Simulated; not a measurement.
Po, configuration [Xe] 4f14 5d10 6s1 6p4 7s1 (not the ground configuration). Method: scalar-relativistic Kohn-Sham, PBE, spin-polarised, spherical densities, finite nucleus; open shells are filled with parallel spins first (spin-orbit coupling, left out, can overturn this in heavy ions); Fermi nuclear charge, rms radius 5.5628 fm; computed with a radial shooting solver on a logarithmic mesh with Libxc functionals.

Normalised radial functions P(r) = r R(r), r in bohr:

| r | 6s up | 6s down | 6p down |
|---|---|---|---|
| 0.0031 | 0.0782 | 0.0794 | 0.0066 |
| 0.004304 | 0.0884 | 0.0898 | 0.0111 |
| 0.005975 | 0.0934 | 0.0949 | 0.0184 |
| 0.008294 | 0.0881 | 0.0895 | 0.0298 |
| 0.01161 | 0.0652 | 0.0662 | 0.0469 |
| 0.01611 | 0.0201 | 0.0204 | 0.0689 |
| 0.02237 | -0.0456 | -0.0463 | 0.0926 |
| 0.03105 | -0.1136 | -0.1153 | 0.1074 |
| 0.0431 | -0.1425 | -0.1447 | 0.0941 |
| 0.05983 | -0.0828 | -0.0841 | 0.0329 |
| 0.08372 | 0.0720 | 0.0732 | -0.0721 |
| 0.1162 | 0.1979 | 0.2009 | -0.1479 |
| 0.1613 | 0.1161 | 0.1178 | -0.0927 |
| 0.224 | -0.1616 | -0.1641 | 0.0974 |
| 0.3109 | -0.2757 | -0.2798 | 0.2152 |
| 0.4316 | 0.0412 | 0.0424 | 0.0465 |
| 0.604 | 0.4162 | 0.4224 | -0.2671 |
| 0.8384 | 0.2319 | 0.2326 | -0.2939 |
| 1.164 | -0.3937 | -0.4035 | 0.0821 |
| 1.616 | -0.8124 | -0.8171 | 0.5296 |
| 2.243 | -0.7184 | -0.7108 | 0.6979 |
| 3.139 | -0.3534 | -0.3515 | 0.5437 |
| 4.357 | -0.0987 | -0.1020 | 0.2812 |
| 6.048 | -0.0141 | -0.0156 | 0.0941 |
| 8.396 | -0.0008 | -0.0010 | 0.0171 |
| 11.66 | 0.0000 | 0.0000 | 0.0014 |
| 16.18 | 0.0000 | 0.0000 | 0.0000 |

6s up: eigenvalue -21.924 eV, 5 radial nodes at r = 0.0180, 0.0727, 0.187, 0.419, 0.956 bohr, <r> = 2.01 bohr, 90 % of the charge inside 2.89 bohr. 6s down (empty): eigenvalue -19.891 eV, 5 radial nodes at r = 0.0180, 0.0727, 0.187, 0.419, 0.954 bohr, <r> = 2.00 bohr, 90 % of the charge inside 2.89 bohr. 6p down: eigenvalue -7.703 eV, 4 radial nodes at r = 0.0671, 0.192, 0.453, 1.10 bohr, <r> = 2.66 bohr, 90 % of the charge inside 3.97 bohr.

Cost: the calculation behind this took 0.42 s of wall time on one thread (processor not recorded).
